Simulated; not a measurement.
Series AuX(CO): PBE-D4/def2-TZVP single points on relaxed structures, gas phase. Core potentials for Au, I, no spin–orbit coupling. Binding counts from free atoms in the multiplicity of their measured ground term, without zero-point energy. Singlets are spin-restricted. Names give formal oxidation states. A dash marks a value that wasn't run or was left out as unsound. The structures are stationary points that may keep the symmetry of their start. Remarks come from the PBE and PBE0 runs and from stability tests at other levels; not every state was tested. HOMO above LUMO (over both spins in singlets and doublets, within one spin in higher multiplets; at PBE or PBE0), or a gap under 0.15 eV within one spin, warns that the state may not be the lowest or that an electron is smeared out.

```
                 species  atoms    state            geometry  HOMO (eV)  LUMO (eV)  gap (eV)  vertical IE (eV)  vertical triplet (eV)  binding per atom (eV)  lowest of the spins relaxed  point group (within 0.1 Å)                                                                                                            remarks
         Au(CO)H (CHAuO)      4  singlet   PBE0-D4/def2-TZVP      -6.79      -3.04      3.76             10.18                   4.39                   4.09                            –                         C∞v                                                                                                                  –
         Au(CO)I (AuCIO)      4  singlet    PBE0-D4/def2-SVP      -6.24      -3.26      2.98              9.24                   4.12                   4.10                            –                         C∞v                                                          gap within one spin near zero at PBE or PBE0 (+1 doublet)
       Au(CO)Br (AuCBrO)      4  singlet  r2SCAN-D4/def2-SVP      -6.74      -3.31      3.43              9.99                   4.52                   4.21                            –                         C∞v  gap within one spin near zero at PBE or PBE0 (+1 doublet), gap within one spin near zero at PBE or PBE0 (triplet)
       Au(CO)Cl (AuCClO)      4  singlet    PBE-D4/def2-TZVP      -7.10      -3.31      3.80             10.50                   4.76                   4.31                            –                         C∞v  gap within one spin near zero at PBE or PBE0 (+1 doublet), gap within one spin near zero at PBE or PBE0 (triplet)
     Au(CO)(SH) (CHAuOS)      5  singlet    PBE-D4/def2-TZVP      -5.83      -3.24      2.60              8.94                   3.64                   4.07                            –                           –                                                                                                                  –
     Au(CO)(CN) (AuC2NO)      5  singlet     PBE-D4/def2-SVP      -7.77      -3.95      3.81             10.91                   4.52                   5.27                            –                         C∞v                                                             gap within one spin near zero at PBE or PBE0 (triplet)
      Au(CO)Me (C2H3AuO)      7  singlet    PBE0-D4/def2-SVP      -6.44      -2.81      3.62              9.56                   4.29                   4.22                            –                         C3v                                                                                                                  –
 Au(CO)(SiH3) (CH3AuOSi)      7  singlet     PBE-D4/def2-SVP      -6.56      -3.34      3.22              9.42                   3.81                   3.68                            –                           –                                                             gap within one spin near zero at PBE or PBE0 (triplet)
Au(CO)(SeMe) (C2H3AuOSe)      8  singlet     PBE-D4/def2-SVP      -5.18      -3.18      1.99              7.99                      –                   4.07  singlet, of singlet/triplet                          Cs                                                                                                                  –
  Au(CO)(SMe) (C2H3AuOS)      8  singlet     PBE-D4/def2-SVP      -5.34      -3.18      2.16              8.24                   3.04                   4.14                            –                          Cs                                                                                                                  –
  Au(CO)(OMe) (C2H3AuO2)      8  singlet  r2SCAN-D4/def2-SVP      -5.75      -2.88      2.87              8.97                   3.91                   4.26                            –                           –                                                                                                                  –
 Au(CO)(vinyl) (C3H3AuO)      8  singlet   B3LYP-D4/def2-SVP      -6.23      -3.01      3.23              9.21                      –                   4.53  singlet, of singlet/triplet                          Cs                                                                                                                  –
```

The gap (eV) runs from 1.99 (Au(CO)(SeMe)) to 3.81 (Au(CO)(CN)). The vertical IE (eV) runs from 7.99 (Au(CO)(SeMe)) to 10.91 (Au(CO)(CN)). The vertical triplet (eV) runs from 3.04 (Au(CO)(SMe)) to 4.76 (Au(CO)Cl).

Time and hardware: 60 of the runs behind this (inputs of 4 to 8 atoms) took 0.65 to 70 s of wall time each (median 3.7 s), on 2 to 4 threads of various AMD EPYC, Arm Neoverse and Intel Xeon processors. For example: PBE0-D4/def2-TZVP single point (12 runs, 4 to 8 atoms), 0.65 to 6.5 s each on 2 to 4 threads; PBE-D4/def2-TZVP single point (36 runs, 4 to 8 atoms), 0.65 to 70 s each on 2 to 4 threads; PBE0-D4/def2-TZVP relaxation (4 atoms), 7 s on 4 threads; PBE-D4/def2-SVP relaxation (4 runs, 5 to 8 atoms), 4.7 to 26 s each on 2 to 4 threads; r2SCAN-D4/def2-SVP relaxation (2 runs, 4 to 8 atoms), 17 s each on 4 threads; B3LYP-D4/def2-SVP relaxation (8 atoms), 23 s on 4 threads. Launch command of the longest: `dft run in.yaml --threads 4 --pin off --events-out ev --progress --plain --max-ram 3916MiB`. The times give a sense of scale, and aren't a controlled comparison. The hosts were shared with other jobs. The program was a development build.
